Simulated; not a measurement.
Reactions of CH₇ClGeOSi, SMILES `CO[SiH](Cl)[GeH3]`.

Gas-phase electronic energies from the program, PBE0-D4/def2-TZVP geometries. CBS: MP2 limit from def2 TZ/QZ plus the TZ coupled-cluster correction, frozen cores. This one scheme is used for every species. For Br, Ge outer-core shells are correlated without core-valence functions, which leaves a few kJ/mol of doubt a bond. Scalar relativity is left out up to krypton. Each species was taken in one conformer, which may not be the lowest.

| reaction | CCSD(T)/CBS(def2) (kJ/mol) |
| --- | --- |
| `CO[SiH](Cl)[GeH3]` + `[NH2][Al]([F])[Br]` → `C[NH][Al]([F])[Br]` + `O[SiH](Cl)[GeH3]` | ? |
| `CO[SiH](Cl)[GeH3]` + CH₃SH → `CO[SiH](Cl)SC` + GeH₄ | -62 |
| `CO[SiH](Cl)[GeH3]` + HCl → `CO[SiH](Cl)Cl` + GeH₄ | -105 |
| `CO[SiH](Cl)[GeH3]` + `C[Si](O)([SiH3])Cl` → `C[SiH](Cl)[GeH3]` + `CO[Si](O)([SiH3])Cl` | -22 |
| `CO[SiH](Cl)[GeH3]` + `C1=NCO1` → `CO[SiH2]Cl` + `[GeH3][CH]1N=CO1` | 19 |
| `CO[SiH](Cl)[GeH3]` + `CCBNC` → `CC[BH][GeH3]` + `CN[SiH](Cl)OC` | 87 |
| `CO[SiH](Cl)[GeH3]` + `NCF` → `N[CH](F)[GeH3]` + `CO[SiH2]Cl` | ? |

Question: Fill in the missing values. (An estimate is asked.)

Answer: the program gave: `CO[SiH](Cl)[GeH3]` + `[NH2][Al]([F])[Br]` → `C[NH][Al]([F])[Br]` + `O[SiH](Cl)[GeH3]`: -17.1 kJ/mol; `CO[SiH](Cl)[GeH3]` + `NCF` → `N[CH](F)[GeH3]` + `CO[SiH2]Cl`: +36.2 kJ/mol.

Largest T1 diagnostic: 0.015, for `C1=NCO1`.

Wall times of runs on species here (2 to 15 atoms): PBE0-D4/def2-TZVP relaxation (20 runs), 0.65 to 55 s each on 2 to 4 threads, plus one NVIDIA H100 GPU for 4 of the runs; PBE0-D4/def2-TZVP vibrational analysis (11 runs), 1.5 s to 3.6 min each on 2 to 4 threads. They ran on various AMD EPYC, Arm Neoverse and Intel Xeon processors (where recorded). Some hosts and some GPUs were shared, so the times are rough. The program was a development build.
